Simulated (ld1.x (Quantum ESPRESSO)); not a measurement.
Building the TM potential for gadolinium (PBE, scalar-relativistic).

- Element: Gd (Z = 64)
- Generator: ld1.x (Quantum ESPRESSO) 7.5
- Type: norm-conserving Troullier–Martins (Kleinman–Bylander form)
- Functional: PBE
- Relativity: scalar-relativistic
- Frozen core: [Kr] 4d10
- Valence charge: 18
- Reference configuration: 4f6.5 5s2 5p6 5d1.5 6s2 6p0
- Partial waves: 5s (bound): rc 1.65 bohr; 5p (bound): rc 1.75 bohr; 5d (bound): rc 2.90 bohr; 4f (bound): rc 1.05 bohr
- Local potential: all-electron potential smoothed inside 0.90 bohr (lloc = -1)
- Core correction: none

Occupied shells without a wave of their own: 6s. They enter only through the test configuration that unscreens the potential.

(1) Does the generator finish with these settings?

## Answers

(1) No. ld1.x (Quantum ESPRESSO) 7.5 stopped with "run_pseudo: Errors in PS-KS equation": the pseudo-atom solver did not find the valence states with the expected number of nodes, which is the usual sign of a ghost state. Before that it printed "Warning: n=2, l=0 expected 1 nodes, found 2".

Run time: the run behind this lasted 0.65 s of wall time on one thread (processor not recorded).
